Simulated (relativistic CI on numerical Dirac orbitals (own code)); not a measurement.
Radial Dirac CI calculation of Sb XXV.

Command:

```sh
python run_levels.py task.json out
```

Input:

```
atom Sb  Z=51  charge=24  electrons=27
nucleus A=121  rms_radius_fm=4.6802
hamiltonian dirac-coulomb  breit=off  qed=on  c_scale=1
orbitals kli  potential=per-configuration
slater_scale 1.2
correlation none
mixing on
grid step=0.0125 r_max=6
scf mixing=0.1 start=green max_iterations=150 tolerance=2e-08 node_fill=0.05
configurations
  [Ar] 3d9
  [Ne] 3s2 3p5 3d10
  [Ne] 3s 3p6 3d10
  [Ar] 3d8 4s
  [Ar] 3d8 4p
end
```

Output:

```
SCF 1: [Ar] 3d9
 iter      energy (Ha)   residual   last orbital (Ha)
    1     -6101.080353   5.41e+00    -83.85258
    2     -6121.094427   4.83e+00    -79.06941
    3     -6195.424539   3.93e-01    -46.98583
    4     -6196.323776   2.33e-01    -49.25506
    5     -6196.356127   1.18e-02    -47.51894
    6     -6196.356625   1.07e-02    -47.54454
    7     -6196.356779   9.93e-05    -47.47670
    8     -6196.356767   9.37e-05    -47.47601
    9     -6196.356773   5.12e-06    -47.47642
   10     -6196.356773   2.07e-06    -47.47641
   11     -6196.356772   1.52e-08    -47.47639
SCF 2: [Ne] 3s2 3p5 3d10
 iter      energy (Ha)   residual   last orbital (Ha)
    1     -6089.627652   5.45e+00    -83.85258
    2     -6110.151735   4.85e+00    -79.02842
    3     -6186.231704   4.08e-01    -46.77855
    4     -6187.228202   2.36e-01    -49.08235
    5     -6187.261162   1.69e-02    -47.33898
    6     -6187.262129   1.13e-02    -47.34730
    7     -6187.262302   4.25e-04    -47.27810
    8     -6187.262258   2.85e-04    -47.27500
    9     -6187.262278   1.05e-05    -47.27617
   10     -6187.262277   2.27e-06    -47.27613
   11     -6187.262277   2.49e-08    -47.27611
   12     -6187.262277   1.18e-09    -47.27611
SCF 3: [Ne] 3s 3p6 3d10
 iter      energy (Ha)   residual   last orbital (Ha)
    1     -6082.319021   5.46e+00    -83.85258
    2     -6103.154230   4.87e+00    -79.02120
    3     -6180.177600   4.17e-01    -46.77916
    4     -6181.221209   2.51e-01    -49.19587
    5     -6181.261552   2.05e-02    -47.37310
      ... 18 steps not shown
SCF 5: [Ar] 3d8 4p
 iter      energy (Ha)   residual   last orbital (Ha)
    1     -6087.426385   5.34e+00    -39.47860
    2     -6105.895009   4.76e+00    -37.74246
    3     -6174.647023   3.57e-01    -26.69258
    4     -6175.304481   2.14e-01    -27.30326
    5     -6175.346154   8.61e-03    -26.32686
    6     -6175.346426   6.80e-03    -26.34440
    7     -6175.346613   2.41e-04    -26.33037
    8     -6175.346611   2.50e-04    -26.33038
    9     -6175.346618   7.89e-06    -26.33066
   10     -6175.346618   7.25e-06    -26.33066
   11     -6175.346618   2.32e-09    -26.33065
orbital energies (Ha): 2s -199.6147  2p1/2 -188.8176  2p3/2 -179.5417  3s -61.6023  3p1/2 -57.2301  3p3/2 -55.4119  3d3/2 -47.8661  3d5/2 -47.4764
configuration averages (Ha): Dirac-Coulomb, Breit, QED
  3s2 3p6 3d9                  -6196.356772    0.000000    3.145348
  3s2 3p5 3d10                 -6187.262277    0.000000    3.142978
  3s 3p6 3d10                  -6181.262808    0.000000    3.110063
  3s2 3p6 3d8 4s               -6177.454155    0.000000    3.157727
  3s2 3p6 3d8 4p               -6175.346618    0.000000    3.147638
levels: no., configuration, term, J, E (cm-1), weight
   1 3s2 3p6 3d9            2D   5/2              0.0  1.00
   2 3s2 3p6 3d9            2D   3/2          82966.5  1.00
   3 3s2 3p5 3d10           2P*  3/2        1893952.3  1.00
   4 3s2 3p5 3d10           2P*  1/2        2294603.1  1.00
   5 3s 3p6 3d10            2S   1/2        3337588.6  1.00
   6 3s2 3p6 3d8 4s         4F   9/2        4066651.6  0.96
   7 3s2 3p6 3d8 4s         2F   7/2        4082998.8  0.57
   8 3s2 3p6 3d8 4s         2D   5/2        4126512.9  0.45
   9 3s2 3p6 3d8 4s         2D   3/2        4128893.8  0.48
  10 3s2 3p6 3d8 4s         4F   7/2        4149182.1  0.60
  11 3s2 3p6 3d8 4s         4F   5/2        4151799.9  0.55
  12 3s2 3p6 3d8 4s         4P   5/2        4198917.3  0.50
  13 3s2 3p6 3d8 4s         4F   3/2        4200266.1  0.43
  14 3s2 3p6 3d8 4s         4P   1/2        4209199.2  0.80
lowest total energy -6193.362991 Ha
end: converged
```

Against the reference input this run has: SCF mixing 0.1, Breit term off, Slater scale 1.2. The reference run ends at -6188.751188 Ha with Breit and QED terms.
